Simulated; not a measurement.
C7H19NO3Ti⁺, that is Ti(NEt2)(OMe)3 with one electron fewer. The state is a doublet with charge 1. Geometry r2SCAN-D4/def2-SVP, that of the neutral singlet; atoms count from 1.

```xyz
31

Ti    0.032    0.754    0.308
N     0.093   -0.894   -0.629
C     0.821   -0.860   -1.893
C     2.241   -1.417   -1.802
C    -0.454   -2.194   -0.290
C    -1.279   -2.186    0.987
H     0.875    0.185   -2.247
H     0.242   -1.414   -2.662
H     2.829   -0.816   -1.090
H     2.248   -2.463   -1.459
H     2.742   -1.381   -2.783
H    -1.086   -2.549   -1.134
H     0.356   -2.948   -0.191
H    -0.659   -1.927    1.857
H    -2.096   -1.447    0.922
H    -1.729   -3.176    1.159
O    -1.469    1.612   -0.208
C    -2.536    1.538   -1.098
H    -3.500    1.620   -0.561
H    -2.536    0.581   -1.656
H    -2.495    2.363   -1.834
O     1.500    1.685   -0.169
C     2.441    2.656    0.153
H     2.107    3.660   -0.170
H     3.401    2.443   -0.354
H     2.636    2.695    1.242
O    -0.107    0.543    2.087
C    -0.973    0.785    3.151
H    -1.836    1.401    2.835
H    -0.449    1.315    3.968
H    -1.361   -0.166    3.562
```

Question: Estimate the Mulliken populations of the heavy atoms from the PBE0/def2-SVP orbitals of the program.

Answer: 
```csv
atom,charge (e),spin (α − β),d electrons
Ti1,1.20,-0.06,2.09
N2,-0.42,0.79,–
C3,0.01,-0.04,–
C4,-0.10,0.06,–
C5,0.01,-0.05,–
C6,-0.14,0.00,–
O17,-0.52,0.04,–
C18,0.12,0.00,–
O22,-0.53,0.05,–
C23,0.11,0.00,–
O27,-0.52,0.04,–
C28,0.11,0.00,–
```
Mulliken values depend strongly on the basis.

Question: Where does the spin sit?

Answer: Summed by element: Ti -0.06, N 0.79, C -0.04, H 0.18, O 0.12, of 1 unpaired in all. Largest on single atoms: N2 0.79, H13 0.07, C4 0.06.

Question: And the Mayer bond orders between heavy atoms (over 0.3)?

Answer: Ti1–N2 0.63 (1.90 Å); Ti1–O17 1.16 (1.80 Å); Ti1–O22 1.13 (1.80 Å); Ti1–O27 1.18 (1.80 Å); N2–C3 0.91 (1.46 Å); N2–C5 0.96 (1.45 Å); C3–C4 1.05 (1.53 Å); C5–C6 1.10 (1.52 Å); O17–C18 0.92 (1.39 Å); O22–C23 0.92 (1.39 Å); O27–C28 0.91 (1.39 Å).
